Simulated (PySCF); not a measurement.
Order these species by their calculated properties.

Each SMILES stands for a single optimised conformer of the isolated species, non-relativistic unless stated. Electronic properties by PySCF.

The conformers computed, where there is a choice (atom-mapped SMILES and torsion angles):
- `[CH2:1]=[CH:2][CH:3]1[CH2:4][P:5]([CH2:6][CH2:7][CH3:8])[CH2:9]1`: C1–C2–C3–C4 124°, C4–P5–C6–C7 -165°, P5–C6–C7–C8 -179°
- `[CH2:1]=[CH:2][N+:3]([CH3:4])([CH3:5])[CH3:6]`: C1–C2–N3–C4 -122°
- `[CH3:1][SiH2:2][Si@H:3]([NH:4][SiH3:5])[SiH2:6][CH:7]=[O:8]`: C1–Si2–Si3–N4 88°, Si2–Si3–N4–Si5 -177°, Si2–Si3–Si6–C7 -45°, Si3–Si6–C7–O8 16°
- `[CH2:1]=[CH:2][CH2:3][P@@:4](=[CH2:5])([CH3:6])[C:7](=[CH2:8])[CH3:9]`: C1–C2–C3–P4 103°, C2–C3–P4–C5 161°, C3–P4–C7–C8 89°
- `[OH:1][CH2:2][c:3]1[cH:4][cH:5][c:6]2[c:7]([cH:8]1)[CH2:9][CH2:10]2`: O1–C2–C3–C4 86°, H–O1–C2–C3 -53°
- `[CH2:1]=[CH:2][CH2:3][P@@:4](=[CH2:5])([CH:6]=[CH2:7])[CH2:8][CH3:9]`: C1–C2–C3–P4 102°, C2–C3–P4–C5 -73°, C3–P4–C6–C7 138°, C3–P4–C8–C9 61°
- `[CH2:1]=[CH:2][c:3]1[cH:4][cH:5][cH:6][cH:7][c:8]1[O:9][CH3:10]`: C1–C2–C3–C4 17°, C7–C8–O9–C10 0°

The conformers of `CCP(C)C1=CCCC1` aren't listed.

(1) Rank by smallest rotational constant, highest first (GFN2-xTB).
A. `C=CC[P@@](=C)(C)C(=C)C`
B. `C[SiH2][Si@H](N[SiH3])[SiH2]C=O`
C. `C=CC1CP(CCC)C1`
D. `C=C[N+](C)(C)C`

(2) By how much do the two ends of that ranking differ?

(3) Rank by dipole moment, lowest first (PBE0/pcSseg-1 at GFN2-xTB geometries).
A. `C=CC1CP(CCC)C1`
B. `C=CC[P@@](=C)(C=C)CC`
C. `Cn1nccn1`
D. `c12ccc(cc1CC2)CO`
E. `C=Cc1ccccc1OC`
F. `C=CC[P@@](=C)(C)C(=C)C`

(4) Give the two extremes of that set in atomic units.

(5) Rank by HOMO–LUMO gap, lowest first (PBE0/pcSseg-1 at GFN2-xTB geometries).
A. `C=Cc1ccccc1OC`
B. `CCP(C)C1=CCCC1`
C. `C([P@@](C=C)(=C)CC=C)C`
D. `C=CC[P@@](=C)(C)C(=C)C`

(6) By how much do the two ends of that ranking differ?

(7) Rank by HOMO energy, lowest first (PBE0/pcSseg-1 at GFN2-xTB geometries).
A. `C(P1CC(C1)C=C)CC`
B. `c12c(CC1)cc(cc2)CO`
C. `n1n(C)ncc1`
D. `C=CC1=CC=CC=C1OC`

(8) By how much do the two ends of that ranking differ?

Answers

(1) D (2.800 GHz), A (0.961 GHz), C (0.573 GHz), B (0.479 GHz).

(2) By 2.321 GHz, between `C=C[N+](C)(C)C` and `C[SiH2][Si@H](N[SiH3])[SiH2]C=O`.

(3) C (0.56 D), A (1.23 D), E (1.72 D), D (2.02 D), B (2.86 D), F (3.22 D).

(4) `Cn1nccn1`: 0.22 au; `C=CC[P@@](=C)(C)C(=C)C`: 1.27 au.

(5) C (4.51 eV), D (4.78 eV), A (5.27 eV), B (6.41 eV).

(6) By 1.90 eV, between `CCP(C)C1=CCCC1` and `C=CC[P@@](=C)(C=C)CC`.

(7) C (-7.62 eV), B (-6.92 eV), A (-6.39 eV), D (-6.20 eV).

(8) By 1.42 eV, between `C=Cc1ccccc1OC` and `Cn1nccn1`.

Time and hardware: 9 timed runs behind this (PBE0/pcSseg-1 NMR shielding; inputs of 11 to 24 atoms) took 12 s to 1.8 min of wall time each (median 52 s), on one thread of various Arm Neoverse processors (where recorded). Some hosts were shared with other jobs.
